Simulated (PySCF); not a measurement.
# Nuclear repulsion and electron count by hand

System: OSi, charge +1, doublet, geometry from GFN2-xTB (a state made from the parent by changing its charge; the spin is typed, not shown lowest). Level: PySCF with R2SCAN/def2-SVP. Sums are taken with unrounded values, so a last digit can differ.

Coordinates (Å):

```
atom        x        y         z
----  -------  -------  --------
Si1   0.00000  0.00000  -0.54025
O2    0.00000  0.00000   0.94543
```

Problem. Work out the nuclear repulsion energy and the numbers of alpha and beta electrons.

Solution. In atomic units each pair adds Z_i Z_j / r_ij, with r in bohr (1 bohr = 0.529177 Å).
| pair | r (Å) | r (bohr) | Z_i Z_j | term (Eh) |
|---|---|---|---|---|
| Si1-O2 | 1.4857 | 2.8075 | 112 | 39.8928 |
The sum is 39.8928 Eh; PySCF gives 39.8928 Eh. The atomic numbers add up to 22, so at charge +1 there are 21 electrons; multiplicity 2 means 1 unpaired, so 11 alpha and 10 beta.
